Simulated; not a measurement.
Reactions of `C[NH][GeH2][OH]`.

Program: an electronic-structure code. Geometries: PBE0-D4/def2-TZVP. ΔE: electronic, gas phase. CCSD(T)/CBS is the MP2 limit (def2-TZVPP, def2-QZVPP) plus CCSD(T) − MP2 in def2-TZVPP, frozen cores. This one scheme is used for every species, atoms too. No spin–orbit coupling; open shells (•) take unrestricted orbitals. Spin–orbit coupling would lower the free atoms: a little for C, O; clearly for Ge. For Ge outer-core shells are correlated without core-valence functions, so the limit isn't a true one: a few kJ/mol of doubt a bond, and 10 to 20 or more in all where bonds break to atoms. Scalar relativity is left out up to krypton. One conformer a species, not always the lowest.

Question: Order these by ΔE at CCSD(T)/CBS, lowest first. (Estimate.)
A. `C[NH][GeH2][OH]` → `OC[NH][GeH3]`
B. `C[NH][GeH2][OH]` + CH₃SH → `C[S][GeH2][OH]` + CH₃NH₂
C. `C[NH][GeH2][OH]` + `C=C(F)F` → `[OH][GeH2][F]` + `C=C(F)NC`
D. `C[NH][GeH2][OH]` → `N[CH2][GeH2][OH]`
E. `C[NH][GeH2][OH]` + `[CH3][Ge]([F])([F])[Cl]` → `C[NH][GeH2][F]` + `[CH3][Ge]([OH])([F])[Cl]`
F. `C[NH][GeH2][OH]` → `[CH3]`• + `[NH][GeH2][OH]`•
G. `C[NH][GeH2][OH]` → C• + Ge• + 7 H• + N• + O•
H. `C[NH][GeH2][OH]` + `NCF` → `[OH][GeH2][NH]CF` + CH₃NH₂

Answer: C (-95.2 kJ/mol), B (-32.6 kJ/mol), E (-18.2 kJ/mol), H (-2.6 kJ/mol), D (+34.9 kJ/mol), A (+99.5 kJ/mol), F (+397.8 kJ/mol), G (+3746.4 kJ/mol).

Largest T1 diagnostic: 0.013, for `[NH][GeH2][OH]`•.

Wall-clock times of runs on species here (4 to 11 atoms): PBE0-D4/def2-TZVPP single point (16 runs), 0.35 to 12 s each on 2 to 4 threads; CCSD(T)/def2-TZVPP single point (16 runs), 1.1 s to 5.4 min each on 2 to 4 threads, plus one NVIDIA H100 GPU for 2 of the runs. They ran on various AMD EPYC, Arm Neoverse and Intel Xeon processors (where recorded). Some hosts and some GPUs were shared, so the times are rough. The program was a development build.
